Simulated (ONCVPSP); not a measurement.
## Pseudopotential generation for indium (In): ONCV, LDA (Perdew-Zunger), fully relativistic.

The input file (ONCVPSP 4.0.1):

```
# ATOM AND REFERENCE CONFIGURATION
# atsym  z   nc   nv     iexc    psfile
  In 49.00    8    3        3      upf
#
#   n    l    f
    1    0    2.00
    2    0    2.00
    2    1    6.00
    3    0    2.00
    3    1    6.00
    3    2   10.00
    4    0    2.00
    4    1    6.00
    4    2   10.00
    5    0    2.00
    5    1    1.00
#
# PSEUDOPOTENTIAL AND OPTIMIZATION
# lmax
    2
#
#   l,   rc,      ep,       ncon, nbas, qcut
    0    2.25    0.00    5    9    3.00
    1    2.75    0.00    5    9    3.20
    2    1.25    0.00    3    7   15.30
#
# LOCAL POTENTIAL
# lloc, lpopt,  rc(5),   dvloc0
    2    5    1.25    0.00
#
# VANDERBILT-KLEINMAN-BYLANDER PROJECTORs
# l, nproj, debl
    0    2    3.50
    1    3    2.90
    2    0    1.90
#
# MODEL CORE CHARGE
# icmod, fcfact, rcfact
    3    3.50    1.20
#
# LOG DERIVATIVE ANALYSIS
# epsh1, epsh2, depsh
   -2.00    5.00    0.02
#
# OUTPUT GRID
# rlmax, drl
    6.00    0.01
#
# TEST CONFIGURATIONS
# ncnf
    4
# nvcnf
#   n    l    f
    3
    4    2   10.00
    5    0    2.00
    5    1    0.00
#
    3
    4    2   10.00
    5    0    1.00
    5    1    0.00
#
    3
    4    2   10.00
    5    0    0.00
    5    1    0.00
#
    3
    4    2    9.00
    5    0    0.00
    5    1    0.00
#
```

Command:

```bash
oncvpspr.x < In.dat > In.out
```

Output (shortened: citation, most of the input echo, consistency checks and plot data are left out):

```
ONCVPSP  (Optimized Norm-Conservinng Vanderbilt PSeudopotential)
relativistic version 4.0.1

#   n    l    f        energy (Ha)
    1    0    2.00    -1.0180878D+03
    2    0    2.00    -1.5242839D+02
    2    1    6.00    -1.3448997D+02    -1.4222824D+02
    3    0    2.00    -2.8906607D+01
    3    1    6.00    -2.3387078D+01    -2.4784683D+01
    3    2   10.00    -1.5781685D+01    -1.6068353D+01
    4    0    2.00    -4.3870152D+00
    4    1    6.00    -2.7899878D+00    -3.0373517D+00
    4    2   10.00    -6.7457054D-01    -7.0640288D-01
    5    0    2.00    -3.1171566D-01
    5    1    1.00    -9.5747823D-02    -1.0742129D-01

Reference configufation results
  iterations    23
  all-electron total energy (Ha)   -5.87802160D+03

Begin loop to  construct optimized pseudo wave functions
and semi-local pseudopoentials for all angular momenta

   Wellstate for l =  0  n =  8 kap= -1
     eigenvalue =   3.1883
     asymptotic potential =   3.6883
     half-point radius =  4.4505

Calculating optimized projector #   1

 for l=   0

    Fraction of norm inside rc  0.405174
    Optimizing pswf for qcut=   2.99 a_B^-1,  ecut=   4.48 Ha
    Residual kinetic energy error=  2.92D-03 Ha

    Energy error per electron        Cutoff
         Ha          eV             Ha
         0.01000     0.27211        3.45
         0.00100     0.02721        8.33
         0.00010     0.00272       34.13
         0.00001     0.00027       42.80

Calculating optimized projector #   2

 for l=   0

    Fraction of norm inside rc  0.103657
    Optimizing pswf for qcut=   2.99 a_B^-1,  ecut=   4.48 Ha
    Residual kinetic energy error=  2.10D-01 Ha

    Energy error per electron        Cutoff
         Ha          eV             Ha
         0.01000     0.27211       11.05
         0.00100     0.02721       37.96
         0.00010     0.00272       51.69
         0.00001     0.00027       58.51

   Wellstate for l =  1  n =  8 kap= -2
     eigenvalue =   2.8043
     asymptotic potential =   3.3043
     half-point radius =  5.0446

   Wellstate for l =  1  n =  9 kap= -2
     eigenvalue =   5.7043
     asymptotic potential =   6.2043
     half-point radius =  4.4147

Calculating optimized projector #   1

 for l=   1

    Fraction of norm inside rc  0.294081
    Optimizing pswf for qcut=   3.20 a_B^-1,  ecut=   5.12 Ha
    Residual kinetic energy error=  2.33D-04 Ha

    Energy error per electron        Cutoff
         Ha          eV             Ha
         0.01000     0.27211        0.96
         0.00100     0.02721        3.74
         0.00010     0.00272        8.36
         0.00001     0.00027       29.17

Calculating optimized projector #   2

 for l=   1

    Fraction of norm inside rc  0.164774
    Optimizing pswf for qcut=   3.20 a_B^-1,  ecut=   5.12 Ha
    Residual kinetic energy error=  4.73D-02 Ha

    Energy error per electron        Cutoff
         Ha          eV             Ha
         0.01000     0.27211        6.71
         0.00100     0.02721       22.92
         0.00010     0.00272       39.94
         0.00001     0.00027       44.93

Calculating optimized projector #   3

 for l=   1

    Fraction of norm inside rc  0.140658
    Optimizing pswf for qcut=   3.20 a_B^-1,  ecut=   5.12 Ha
    Residual kinetic energy error=  3.77D-01 Ha

    Energy error per electron        Cutoff
         Ha          eV             Ha
         0.01000     0.27211       12.98
         0.00100     0.02721       22.81
         0.00010     0.00272       37.67
         0.00001     0.00027       42.36

   Wellstate for l =  1  n =  8 kap=  1
     eigenvalue =   2.7926

   Wellstate for l =  1  n =  9 kap=  1
     eigenvalue =   5.6841

Calculating optimized projector #   1

 for l=   1

    Fraction of norm inside rc  0.335996
    Optimizing pswf for qcut=   3.20 a_B^-1,  ecut=   5.12 Ha
    Residual kinetic energy error=  3.11D-04 Ha

    Energy error per electron        Cutoff
         Ha          eV             Ha
         0.01000     0.27211        1.06
         0.00100     0.02721        3.88
         0.00010     0.00272       10.28
         0.00001     0.00027       30.72

Calculating optimized projector #   2

 for l=   1

    Fraction of norm inside rc  0.171436
    Optimizing pswf for qcut=   3.20 a_B^-1,  ecut=   5.12 Ha
    Residual kinetic energy error=  4.61D-02 Ha

    Energy error per electron        Cutoff
         Ha          eV             Ha
         0.01000     0.27211        6.82
         0.00100     0.02721       24.41
         0.00010     0.00272       40.71
         0.00001     0.00027       45.45

Calculating optimized projector #   3

 for l=   1

    Fraction of norm inside rc  0.144677
    Optimizing pswf for qcut=   3.20 a_B^-1,  ecut=   5.12 Ha
    Residual kinetic energy error=  4.17D-01 Ha

    Energy error per electron        Cutoff
         Ha          eV             Ha
         0.01000     0.27211       12.91
         0.00100     0.02721       23.01
         0.00010     0.00272       39.79
         0.00001     0.00027       47.01

Calculating optimized projector #   1

 for l=   2

    Fraction of norm inside rc  0.620138
    Optimizing pswf for qcut=  15.30 a_B^-1,  ecut= 117.07 Ha
    Residual kinetic energy error=  2.05D-09 Ha

    Energy error per electron        Cutoff
         Ha          eV             Ha
         0.01000     0.27211       31.43
         0.00100     0.02721       39.53
         0.00010     0.00272       63.08
         0.00001     0.00027       82.85

Calculating optimized projector #   1

 for l=   2

    Fraction of norm inside rc  0.633045
    Optimizing pswf for qcut=  15.30 a_B^-1,  ecut= 117.07 Ha
    Residual kinetic energy error=  2.08D-09 Ha

    Energy error per electron        Cutoff
         Ha          eV             Ha
         0.01000     0.27211       32.17
         0.00100     0.02721       40.41
         0.00010     0.00272       61.09
         0.00001     0.00027       82.60

Construct Vanderbilt / Kleinmman-Bylander projectors

B matrix Hermiticity error, ll=  0  kap= -1
   1   2    1.7599D-04

  Orthonormal projector coefficients  1.1744E+01  1.5048E+00

B matrix Hermiticity error, ll=  1  kap= -2
   1   2    7.9179D-05
   1   3   -1.0155D-04
   2   3    1.7510D-04

  Orthonormal projector coefficients  1.0116E+01  2.6908E+00  5.9507E-01

B matrix Hermiticity error, ll=  1  kap=  1
   1   2    8.3012D-05
   1   3   -1.1272D-04
   2   3    1.7868D-04

  Orthonormal projector coefficients  1.0299E+01  3.0852E+00  6.9932E-01

 Orthonormal scalar projector coefficients, l =  1
  1.0167E+01  2.8176E+00  6.3880E-01  4.7153E-03  9.5034E-04  1.0576E-04

 Orthonormal spin-orbit projector coefficients, l =  1
 -6.9287E-01  1.9433E-01  8.5262E-02 -5.7742E-02  2.1422E-02 -4.8858E-03

 Orthonormal scalar projector coefficients, l =  2

 Orthonormal spin-orbit projector coefficients, l =  2

Model core correction analysis
  based on d2Exc/dn_idn_j

d2excae - all-electron derivatives

   -1.691288D-02   -5.523400D-03   -2.474773D-03
   -5.523185D-03   -1.954931D-02   -1.595629D-02
   -2.474532D-03   -1.595452D-02   -1.982022D-02

d2excps - pseudofunction derivatives with no core correction

   -3.346430D-02   -8.173033D-03   -3.456449D-03
   -8.172832D-03   -2.461157D-02   -1.977710D-02
   -3.456134D-03   -1.977277D-02   -2.473742D-02

rms 2nd derivative error    6.402263E-03

rmatch, rhocmatch    0.9636   10.7226

Teter function model core charge with specified parameters

d2excps - pseudofunction derivatives with core correction

   -2.716636D-02   -7.917211D-03   -3.378077D-03
   -7.916379D-03   -2.458008D-02   -1.976682D-02
   -3.377760D-03   -1.976256D-02   -2.473395D-02

rms 2nd derivative error    4.674969E-03

Pseudoatom total energy  -57.057893

Diagnostic tests using Vanderbilt-Kleinman-Bylander pseudopotentials
  relativistic with J = L +/- 1/2 projectors

   l  kap   rcore       rmatch      e in        delta e    norm test   slope test

   0  -1   2.2533065   2.3217217  -0.3117157  -0.0000011   1.0000345   1.0000496
   0  -1   2.2533065   2.3217217   3.1882843   0.0000603   1.0002094   1.0002094

   1  -2   2.7615417   2.8453881  -0.0957478  -0.0000004   1.0000112   0.9999145
   1   1   2.7615417   2.8453881  -0.1074213   0.0000005   1.0000133   1.0000023
   1  -2   2.7615417   2.8453881   2.8042522   0.0000373   1.0001410   1.0001410
   1   1   2.7615417   2.8453881   2.7841005   0.0000353   1.0001439   1.0001439
   1  -2   2.7615417   2.8453881   5.7042522   0.0000554   1.0001690   1.0001690
   1   1   2.7615417   2.8453881   5.6795297   0.0000670   1.0001443   1.0001443

   2  -3   1.2537708   1.2918380  -0.6745705  -0.0125732   1.0018673   0.9857329
   2   2   1.2537708   1.2918380  -0.7064029   0.0192591   0.9970206   1.0213600

Diagnostic tests using Vanderbilt-Kleinman-Bylander pseudopotentials
  relativistic with scalar and spin-orbit non-local projectors

   l  kap   rcore       rmatch      e in        delta e    norm test   slope test

   0  -1   2.2533065   2.3217217  -0.3117157  -0.0000011   1.0000345   1.0000496
   0  -1   2.2533065   2.3217217   3.1882843   0.0000603   1.0002094   1.0002094

   1  -2   2.7615417   2.8453881  -0.0957478  -0.0003589   0.9989222   1.1719261
   1   1   2.7615417   2.8453881  -0.1074213  -0.0004022   0.9990831   0.9590633
   1  -2   2.7615417   2.8453881   2.8042522  -0.0002414   1.0003691   1.0003691
   1   1   2.7615417   2.8453881   2.7841005  -0.0003151   1.0003863   1.0003863
   1  -2   2.7615417   2.8453881   5.7042522  -0.0005515   0.9999387   0.9999387
   1   1   2.7615417   2.8453881   5.6795297  -0.0004700   0.9999061   0.9999061

   2  -3   1.2537708   1.2918380  -0.6745705  -0.0125732   1.0018673   0.9857329
   2   2   1.2537708   1.2918380  -0.7064029   0.0192591   0.9970206   1.0213600

Ghost test for J = L + 1/2

 Testing for bound ghosts
   n   l    E NL Schr. Eq   E Basis Diag.   E Cutoff

       0                       -2.278740     68.39  WARNING - GHOST(-)
   1   0       -0.311717       -0.309700     68.39

   2   1       -0.095748       -0.090603     65.36

 Testing for highly-localized positive-energy ghosts
       l    <radius>/rc     E Basis Diag.   E Cutoff

       1        0.335027        4.302471     65.36  WARNING - GHOST(+)

Ghost test for J = L - 1/2

 Testing for bound ghosts
   n   l    E NL Schr. Eq   E Basis Diag.   E Cutoff

       0                       -2.278740     68.39  WARNING - GHOST(-)
   1   0       -0.311717       -0.309700     68.39

   2   1       -0.107421       -0.103432     65.36

 Testing for highly-localized positive-energy ghosts
       l    <radius>/rc     E Basis Diag.   E Cutoff

       1        0.222959        4.632667     65.36  WARNING - GHOST(+)

Test configuration 0

   n   l kap    f        eae           eps        diff
   1   0  -1  2.0000-1018.08784518
   2   0  -1  2.0000 -152.42838767
   2   1  -2  4.0000 -134.48996832
   2   1   1  2.0000 -142.22823696
   3   0  -1  2.0000  -28.90660654
   3   1  -2  4.0000  -23.38707752
   3   1   1  2.0000  -24.78468280
   3   2  -3  6.0000  -15.78168472
   3   2   2  4.0000  -16.06835324
   4   0  -1  2.0000   -4.38701521
   4   1  -2  4.0000   -2.78998781
   4   1   1  2.0000   -3.03735175
   4   2  -3  6.0000   -0.67457054   -0.68714376   -1.26E-02
   4   2   2  4.0000   -0.70640288   -0.68714377    1.93E-02
   5   0  -1  2.0000   -0.31171566   -0.31171676   -1.11E-06
   5   1  -2  0.6667   -0.09574782   -0.09574817   -3.52E-07
   5   1   1  0.3333   -0.10742129   -0.10742075    5.39E-07

    Total energies and differences
      AE_ref= -5.87802160E+03  AE_tst= -5.87802160E+03  dif=  0.00E+00
      PS_ref= -5.70578929E+01  PS_tst= -5.70578929E+01  dif=  4.97E-14
      PSP excitation error= -4.97E-14

Test configuration 1

   n   l kap    f        eae           eps        diff
   1   0  -1  2.0000-1018.36755094
   2   0  -1  2.0000 -152.70648065
   2   1  -2  4.0000 -134.76824535
   2   1   1  2.0000 -142.50657592
   3   0  -1  2.0000  -29.18456706
   3   1  -2  4.0000  -23.66505194
   3   1   1  2.0000  -25.06266327
   3   2  -3  6.0000  -16.05957211
   3   2   2  4.0000  -16.34624096
   4   0  -1  2.0000   -4.66510317
   4   1  -2  4.0000   -3.06819218
   4   1   1  2.0000   -3.31551950
   4   2  -3  6.0000   -0.95179928   -0.96328018   -1.15E-02
   4   2   2  4.0000   -0.98374010   -0.96328018    2.05E-02
   5   0  -1  2.0000   -0.56247159   -0.56251900   -4.74E-05
   5   1  -2  0.0000   -0.31453373   -0.31453373    0.00E+00
   5   1   1  0.0000   -0.33117880   -0.33117880    0.00E+00

    Total energies and differences
      AE_ref= -5.87802160E+03  AE_tst= -5.87781559E+03  dif=  2.06E-01
      PS_ref= -5.70578929E+01  PS_tst= -5.68518621E+01  dif=  2.06E-01
      PSP excitation error= -2.27E-05

Test configuration 2

   n   l kap    f        eae           eps        diff
   1   0  -1  2.0000-1018.76338997
   2   0  -1  2.0000 -153.09731079
   2   1  -2  4.0000 -135.15934049
   2   1   1  2.0000 -142.89781337
   3   0  -1  2.0000  -29.57583099
   3   1  -2  4.0000  -24.05630050
   3   1   1  2.0000  -25.45392252
   3   2  -3  6.0000  -16.45051682
   3   2   2  4.0000  -16.73718032
   4   0  -1  2.0000   -5.05619882
   4   1  -2  4.0000   -3.45906297
   4   1   1  2.0000   -3.70647069
   4   2  -3  6.0000   -1.33750421   -1.34677486   -9.27E-03
   4   2   2  4.0000   -1.36985699   -1.34677486    2.31E-02
   5   0  -1  1.0000   -0.88650849   -0.88643706    7.14E-05
   5   1  -2  0.0000   -0.60033626   -0.60033626    0.00E+00
   5   1   1  0.0000   -0.62296642   -0.62296642    0.00E+00

    Total energies and differences
      AE_ref= -5.87802160E+03  AE_tst= -5.87709306E+03  dif=  9.29E-01
      PS_ref= -5.70578929E+01  PS_tst= -5.61293191E+01  dif=  9.29E-01
      PSP excitation error= -3.72E-05

Test configuration 3

psatom_r: WARNING lschvkbb convergence error n,l,kap,iter=   2   1  -2

ea(ii),et,emin,emax -1.033640E-01 -1.137004E-01 -1.137004E-01 -1.137004E-01
run_config_r: WARNING for fully non-local PS atom,
 WARNING no output for configuration 4

Test configuration 4

psatom_r: WARNING lschvkbb convergence error n,l,kap,iter=   2   1  -2

ea(ii),et,emin,emax -9.574817E-02 -1.053230E-01 -1.053230E-01 -1.053230E-01
run_config_r: WARNING for fully non-local PS atom,
 WARNING no output for configuration 5
```

Note: ghosts flagged at negative energy: s at -62.0 eV; GHOST(+) flagged for p3/2 at 117.1 eV, p1/2 at 126.1 eV. A true bound ghost makes a file unfit for plane-wave use. The potential misses its own reference levels by up to 0.5 eV.

The run took about 11 s on one core of a shared server CPU.
